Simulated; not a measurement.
The gradient vanishes at this geometry of PbH3.

```xyz
4

Pb    -0.4337     0.0000     0.0000
H     -0.4721     0.0000     1.9851
H     -0.4721     0.0000    -1.9851
H      1.3780     0.0000     0.0000
```
Charge 0, spin multiplicity 2.

**Question.** Minimum or saddle, according to frozen-core MP2/def2-TZVP with def2 ECPs, unrestricted as run?

**Answer.** First-order saddle, 437i cm⁻¹. Vibrational wavenumbers (cm⁻¹): 437i, 118, 401, 692, 1276, 1746. The lowest imaginary mode moves mainly H2, H3. Stepping along it and relaxing lowers the energy by 134.2 kJ/mol: the bonds are kept, in a shape that is pyramidal, angles summing to 328° (that point against this one: H–Pb 1.75 against 1.81/1.99 Å; sorted bond angles differing by up to 68°, perhaps another electronic state), and the point group is then C3v (minimum). At the final point <S²> of the reference = 0.76. Spin–orbit coupling is left out, which matters for heavy atoms.
